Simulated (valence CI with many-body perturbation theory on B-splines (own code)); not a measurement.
Valence orbitals of Cm⁷⁴⁺

Calculated by configuration interaction combined with many-body perturbation theory (CI+MBPT): four valence electrons over a frozen Dirac-Fock core [Ar], a basis of 7 s, 7 p, 8 d, 6 f, 4 g, 1 h functions for each j, with the one-electron correlation potential Σ1 (screened to all orders), the two-electron term Σ2, the three-electron term Σ3, Breit, model QED; selected single and double excitations, second order for the rest, scaled by the run's own slope (own B-spline code, finite nucleus).

No measured spectrum was set against this ion. As an estimate, large intervals hold to a few tenths of a per cent, small ones and those within an open d or f shell to about a per cent. Excitations out of the core, of the other parity, are not computed and may begin above about 344 eV (a cautious bound); beyond it only levels of the ground parity were kept, without lifetimes. Only levels of the ground parity were solved; by the run's estimate the other parity begins above the list, which can be wrong where configurations are misplaced.

These are the spectroscopic orbitals of the CI (the correlating ones are not listed), shaped by the core and the other valence electrons. h is the expectation value of the core's Dirac-Fock operator, without the valence repulsion; Σ1 is computed up to l = 3 at one energy for each symmetry, that of its lowest orbital but kept below the first core excitation, so for empty shells it is not the orbital's own correlation shift; Breit and QED include the response of the core.

```tsv
Orbital	h (hartree)	Σ1 (cm⁻¹)	Breit (cm⁻¹)	QED (cm⁻¹)	⟨r⟩ (bohr)
4s1/2	-233.68	-9660	47505	37774	0.2558
5s1/2	-143.41	-3673	22549	18498	0.4170
6s1/2	-96.887	-1837	12222	10314	0.6189
4p1/2	-228.8	-12008	75629	5739	0.2490
5p1/2	-140.99	-4368	36670	2856	0.4121
6p1/2	-95.523	-2167	19860	1606	0.6158
4p3/2	-210.83	-10167	36870	7236	0.2721
5p3/2	-132.18	-3980	18449	3675	0.4408
6p3/2	-90.565	-2025	11927	2096	0.6504
3d3/2	-375.72	-23598	86640	-4523	0.1193
4d3/2	-204.64	-12239	33709	-1134	0.2533
5d3/2	-129.18	-4780	16584	-472	0.4260
3d5/2	-366.04	-18777	47058	314	0.1241
4d5/2	-200.82	-10941	18366	625	0.2592
5d5/2	-127.25	-4171	9005	394	0.4332
4f5/2	-195.5	-30345	6610	-1314	0.2271
5f5/2	-124.78	-11575	2901	-617	0.4037
4f7/2	-194.01	-20981	1566	-423	0.2300
5f7/2	-123.99	-8101	890	-165	0.4071
5g7/2	-122.55		648	-217	0.3608
5g9/2	-122.15		24.4	15.2	0.3627
```

Among the shells of the start configuration 3d4, Σ1 is largest in size for 3d3/2, where it is 0.029 % of h.

Lowest root of each symmetry, sizes in configuration state functions:

| J | Parity | Roots | Reference | Variational | Second order | Change by selected CI (cm⁻¹) | Change by second order (cm⁻¹) |
| --- | --- | --- | --- | --- | --- | --- | --- |
| 0 | even | 4 | 37 | 4252 | 6749 | -15471 | -1 |
| 1 | even | 3 | 93 | 10441 | 1595 | -13003 | -1 |
| 2 | even | 6 | 133 | 16000 | 1640 | -15158 | -1 |
| 3 | even | 4 | 136 | 16595 | 3040 | -15215 | -2 |
| 4 | even | 5 | 121 | 16794 | 2202 | -13958 | -1 |
| 5 | even | 2 | 88 | 13158 | 2681 | -12112 | -4 |
| 6 | even | 2 | 56 | 10464 | 1492 | -12121 | -2 |

The run behind this needed 20 s (wall time) on one thread of Intel Xeon at 2.3 GHz. The host was shared with other jobs, which can slow a run.
